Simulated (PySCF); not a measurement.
Choosing a molecule for a target property.

All species are isolated and taken at one optimised geometry, non-relativistic unless stated. Electronic properties by PySCF.

Dipoles, sizes and rotational constants follow the conformer. The torsions of the flexible species, by atom-mapped SMILES:
- `[CH3:1][Si:2]([CH3:3])([CH3:4])[c:5]1[cH:6][cH:7][n:8][cH:9][cH:10]1`: C1–Si2–C5–C6 60°
- `[CH3:1]/[CH:2]=[P:3]/[CH2:4][Si:5]([CH3:6])([CH3:7])[CH3:8]`: C2–P3–C4–Si5 -79°, P3–C4–Si5–C6 -121°
- `[CH2:1]=[CH:2]/[P:3]=[C:4](/[O:5][CH3:6])[CH:7]([CH3:8])[CH3:9]`: C1–C2–P3–C4 180°, P3–C4–O5–C6 0°, P3–C4–C7–C8 119°
- `[CH2:1]=[CH:2][N:3]([SiH3:4])[C@@H:5]([CH3:6])[CH:7]([F:8])[F:9]`: C1–C2–N3–Si4 4°, C2–N3–C5–C6 -59°, N3–C5–C7–F8 178°
- `[CH3:1][C:2]#[C:3][P:4](=[O:5])([CH2:6][CH3:7])[CH2:8][CH3:9]`: C3–P4–C6–C7 51°, C3–P4–C8–C9 72°

(1) Wanted: dipole moment between 1.2 D and 2 D (PBE0/pcSseg-1) and HOMO–LUMO gap above 6 eV (PBE0/pcSseg-1), at GFN2-xTB geometries. Which candidate meets both?
A. `CC#CP(=O)(CC)CC`
B. `C[Si](C)(C)c1ccncc1`
C. `C=CN([SiH3])[C@@H](C)C(F)F`
D. `C[Si](C)(C)C/P=C/C`
E. `C(/C(=P\C=C)OC)(C)C`

Results:

(1) C. Computed values:
```
                   species  dipole moment  HOMO–LUMO gap
       C(/C(=P\C=C)OC)(C)C         0.98 D        4.98 eV
        C[Si](C)(C)C/P=C/C         1.38 D        5.41 eV
C=CN([SiH3])[C@@H](C)C(F)F         1.64 D        6.77 eV
       C[Si](C)(C)c1ccncc1         2.72 D        6.28 eV
           CC#CP(=O)(CC)CC         4.66 D        7.53 eV
```

Run times: 5 timed runs behind this (PBE0/pcSseg-1 NMR shielding; inputs of 20 to 23 atoms) took 46 s to 2.6 min of wall time each (median 98 s), on one thread of Arm Neoverse V2 or Intel Xeon Platinum 8375C (where recorded). Some hosts were shared with other jobs, which can slow a run.
